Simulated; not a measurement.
The numbers below are computed, except where a source is named.
Problem. These are the eigenvalues of the occupied orbitals of an atom or ion with whole-number occupations (hartree). Code: a radial shooting solver on a logarithmic mesh with Libxc functionals. Model: scalar-relativistic Kohn-Sham, r2SCAN, spin-polarised, spherical densities, finite nucleus; meta-GGA in the generalised Kohn-Sham scheme; Fermi nuclear charge, rms radius of each element as measured or else 0.836 A^(1/3) + 0.57 fm.

| orbital | eigenvalue |
|---|---|
| 1s down | -6248.727 |
| 1s up | -6248.726 |
| 2s up | -1245.568 |
| 2s down | -1245.561 |
| 2p up | -965.2098 |
| 2p down | -965.2043 |
| 3s up | -329.9577 |
| 3s down | -329.9573 |
| 3p up | -254.4178 |
| 3p down | -254.4172 |
| 3d up | -203.8249 |
| 3d down | -203.8217 |
| 4s up | -91.89455 |
| 4s down | -91.89093 |
| 4p up | -67.34623 |
| 4p down | -67.34380 |
| 4d up | -47.97986 |
| 4d down | -47.97630 |
| 4f up | -29.33994 |
| 4f down | -29.33622 |
| 5s up | -22.55789 |
| 5s down | -22.54596 |
| 5p up | -14.57161 |
| 5p down | -14.56233 |
| 5d up | -7.68102 |
| 5d down | -7.67384 |
| 6s up | -3.64475 |
| 6s down | -3.60440 |
| 6p up | -1.67761 |
| 6p down | -1.57868 |
| 5f up | -1.34599 |
| 5f down | -1.32612 |
| 7s up | -0.31166 |
| 7s down | -0.21371 |
| 6d up | -0.20963 |

Which element is it, and in what charge state? The configuration may be excited. Open shells, if any, are filled with parallel spins first.

Solution. Z = 107, bohrium, charge 0: Bh in [Rn] 5f14 6d5 7s2. The list shows which subshells hold electrons but not how many an open one holds; the 1s level, -6248.7 hartree, gives Z - s = 111.8 by -(Z - s)^2/2, which with screening and relativity narrows Z to a few neighbours, and the depths of the outer levels then fix element, charge and occupations together.

Time and hardware: the run behind this took 0.35 s of wall time on one thread (processor not recorded).
